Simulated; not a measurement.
Results of a calculation; reference values are marked as such.
Species: Ca4+. Configuration: [Ne] 3s2 3p4.

Level of theory: non-relativistic Kohn-Sham, B86b exchange with PBE correlation, spin-polarised, spherical densities, point nucleus; open shells are filled with parallel spins first (a radial shooting solver on a logarithmic mesh with Libxc functionals).

Energy parts (eV):
| part | energy |
|---|---|
| total | -18301.030 |
| kinetic | 18285.366 |
| electron-nucleus | -42449.283 |
| Hartree | 6800.563 |
| exchange-correlation | -937.676 |

Orbitals (lengths in bohr, moments of r in powers of bohr; <r^-3> diverges for s and p1/2):
orbital,occ.,eigenvalue (eV),<r^-3>
1s up,1,-3989.199,-
1s down,1,-3988.539,-
2s up,1,-468.5496,-
2s down,1,-467.9925,-
2p up,3,-392.7287,184.1
2p down,3,-391.9153,183.9
3s up,1,-98.4591,-
3s down,1,-95.1417,-
3p up,3,-78.7760,23.24
3p down,1,-75.5927,23.01
3d up,0,-48.9585,2.013
3d down,0,-46.2396,1.985
4s up,0,-34.5555,-
4s down,0,-33.6131,-

The highest occupied level is 3p down at -75.593 eV. Spin moment in Bohr magnetons: 2. Virial ratio -V/T = 2.00086.

The run behind this took 0.15 s of wall time on one thread (processor not recorded).
